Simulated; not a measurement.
Species: TTF `C1=CSC(=C2SC=CS2)S1` (charge 0, multiplicity 1).

Q: Give a relaxed geometry from the program with B3LYP-D3(BJ)/def2-SVP.

A: the end point of this relaxation, which started planar and stayed planar; folding into a shallow boat, known for the free molecule, was not tried, so this may be a saddle (outside a Z-matrix the atoms follow the SMILES, hydrogens last).
Z-matrix (Å, degrees):
```
C
C 1 1.3527
S 1 1.7833 2 122.90
C 3 1.7573 1 94.84 2 180.00
C 4 1.3415 3 118.06 1 0.00
H 4 1.0907 5 124.68 1 -180.00
H 5 1.0907 4 124.68 6 0.00
S 5 1.7573 7 117.26 4 -180.00
S 2 1.7833 1 122.90 3 180.00
C 9 1.7573 2 94.84 1 -180.00
C 10 1.3415 9 118.06 2 0.00
H 10 1.0907 11 124.68 2 180.00
H 11 1.0907 10 124.68 12 0.00
S 11 1.7573 13 117.26 10 180.00
```
